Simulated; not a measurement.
All-electron atom: Sb V in [Ar] 3d10 4s2 4p4 4d10 5s1 5d2 (not the ground configuration).

Calculated with a radial shooting solver on a logarithmic mesh with Libxc functionals: scalar-relativistic Kohn-Sham, BLYP, spin-polarised, spherical densities, point nucleus; open shells are filled with parallel spins first (spin-orbit coupling, left out, can overturn this in heavy ions).

Energy parts (hartree):
total: -6469.38670
kinetic: 6767.05613
electron-nucleus: -15533.53325
Hartree: 2465.27418
exchange-correlation: -168.18377

Orbitals (lengths in bohr, moments of r in powers of bohr; r(max) is where P^2 peaks):
1s up: occ. 1; eigenvalue (hartree) -1116.681; r(max) 0.01835; <r^2> 0.001094
1s down: occ. 1; eigenvalue (hartree) -1116.655; r(max) 0.01835; <r^2> 0.001094
2s up: occ. 1; eigenvalue (hartree) -172.1587; r(max) 0.1037; <r^2> 0.01772
2s down: occ. 1; eigenvalue (hartree) -172.1394; r(max) 0.1037; <r^2> 0.01772
2p up: occ. 3; eigenvalue (hartree) -154.8546; r(max) 0.08302; <r^2> 0.01400
2p down: occ. 3; eigenvalue (hartree) -154.8282; r(max) 0.08302; <r^2> 0.01400
3s up: occ. 1; eigenvalue (hartree) -35.83385; r(max) 0.2998; <r^2> 0.1248
3s down: occ. 1; eigenvalue (hartree) -35.80727; r(max) 0.2999; <r^2> 0.1248
3p up: occ. 3; eigenvalue (hartree) -30.19169; r(max) 0.2933; <r^2> 0.1253
3p down: occ. 3; eigenvalue (hartree) -30.16187; r(max) 0.2934; <r^2> 0.1252
3d up: occ. 5; eigenvalue (hartree) -21.57458; r(max) 0.2441; <r^2> 0.1104
3d down: occ. 5; eigenvalue (hartree) -21.54360; r(max) 0.2441; <r^2> 0.1103
4s up: occ. 1; eigenvalue (hartree) -7.92933; r(max) 0.7176; <r^2> 0.6835
4s down: occ. 1; eigenvalue (hartree) -7.81869; r(max) 0.7179; <r^2> 0.6860
4p up: occ. 3; eigenvalue (hartree) -6.16351; r(max) 0.7540; <r^2> 0.7857
4p down: occ. 1; eigenvalue (hartree) -6.05738; r(max) 0.7550; <r^2> 0.7899
4d up: occ. 5; eigenvalue (hartree) -3.55617; r(max) 0.8221; <r^2> 1.062
4d down: occ. 5; eigenvalue (hartree) -3.46077; r(max) 0.8250; <r^2> 1.070
4f up: occ. 0; eigenvalue (hartree) -1.08935; r(max) 1.175; <r^2> 3.447
4f down: occ. 0; eigenvalue (hartree) -1.00540; r(max) 1.193; <r^2> 3.491
5s up: occ. 1; eigenvalue (hartree) -2.20685; r(max) 1.678; <r^2> 3.696
5s down: occ. 0; eigenvalue (hartree) -2.12493; r(max) 1.673; <r^2> 3.669
5p up: occ. 0; eigenvalue (hartree) -1.75114; r(max) 1.881; <r^2> 4.684
5p down: occ. 0; eigenvalue (hartree) -1.66400; r(max) 1.873; <r^2> 4.677
5d up: occ. 2; eigenvalue (hartree) -1.12995; r(max) 2.381; <r^2> 7.589
6s up: occ. 0; eigenvalue (hartree) -0.95766; r(max) 3.471; <r^2> 14.01
6d up: occ. 0; eigenvalue (hartree) -0.56587; r(max) 4.999; <r^2> 28.47

The highest occupied level is 5d up at -30.748 eV. The configuration is held as typed, so some empty levels lie below it. Summed over all electrons, <r^2> = 36.27 bohr^2, which gives a Langevin (diamagnetic) susceptibility term of -28.7 x 10^-6 cm^3/mol.

Run time: the calculation behind this took 0.33 s (wall time) on one thread (processor not recorded).
